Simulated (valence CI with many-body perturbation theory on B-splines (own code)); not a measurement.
**Cn79+ in brief**

Level of theory: configuration interaction combined with many-body perturbation theory (CI+MBPT): five valence electrons over a frozen Dirac-Fock core [Ar] 3d10, a basis of 11 s, 11 p, 10 d, 8 f, 5 g, 2 h functions for each j, with the one-electron correlation potential Σ1 (screened to all orders), the two-electron term Σ2, the three-electron term Σ3, Breit, model QED; selected single and double excitations, second order for the rest, scaled by the run's own slope (own B-spline code, finite nucleus).

The last digits are not significant, and no measured levels were compared; by estimate large intervals hold to a few tenths of a per cent, small ones and those within an open d or f shell to about a per cent. Among the levels kept, up to 2300 cm⁻¹ of a level comes from second order outside the variational space, and about a tenth of that is noise between levels of different J, which matters for small intervals. The start configuration was taken from a lighter ion of the sequence.

Levels are named by their leading jj configuration (3d3/2^4 stands for four electrons in 3d with j = 3/2), which in mixed levels can hold well under half, so a name can repeat and another be missing.

Rates and lifetimes use the calculated energies. Strong lines usually hold to 10 to 20 %, long lifetimes can be off by a factor of two.

(1) What is the ground level?

(2) Among levels below 173.46 Ry, which E1 lines absorb most strongly from the ground level?

(3) Where does the other parity begin?

(4) How well does LS coupling describe the low levels?

(5) Name the longest-lived excited levels whose lifetime is computed, and their main decay.

(6) What is the ionisation energy?

## Answers

(1) (4s^2 4p1/2^2 4p3/2) J=3/2, composition 49 % 4s2.4p3 2P° + 28 % 4s2.4p3 2D° + 23 % 4s2.4p3 4S°, g = 1.325.

(2) to (4s^2 4p1/2 4p3/2 4d3/2) J=5/2 at 0.9753 nm, f = 0.980; to (4s^2 4p1/2 4p3/2 4d3/2) J=3/2 at 0.9719 nm, f = 0.969; to (4s 4p1/2^2 4p3/2^2) J=3/2 at 1.050 nm, f = 0.419.

(3) At (4s^2 4p1/2^2 4d3/2) J=3/2, 21.97 Ry.

(4) Among the lowest 20 levels the leading LS term, summed over configurations, holds 55 % on average. For single configurations the figures are 55 % in LS and 98 % in jj coupling. Terms mix most in the J = 5/2 level at 35.49 Ry, where the leading one holds 37 %.

(5) (4s^2 4p1/2 4p3/2 4d5/2) J=9/2 at 103.97 Ry lives 476 ps, mostly by E2 to (4s^2 4p1/2^2 4d5/2) J=5/2; (4s^2 4p1/2 4p3/2^2) J=1/2 at 70.53 Ry lives 198 ps, mostly by M1 to (4s^2 4p1/2^2 4p3/2) J=3/2; (4s^2 4p1/2 4p3/2^2) J=3/2 at 68.97 Ry lives 139 ps, mostly by M1 to (4s^2 4p1/2^2 4p3/2) J=3/2.

(6) 6594.1 eV.

Cost: a run of the calculation behind this took 4.4 min of wall time on one thread of Arm Neoverse V2. The host was shared with other jobs, which can slow a run.
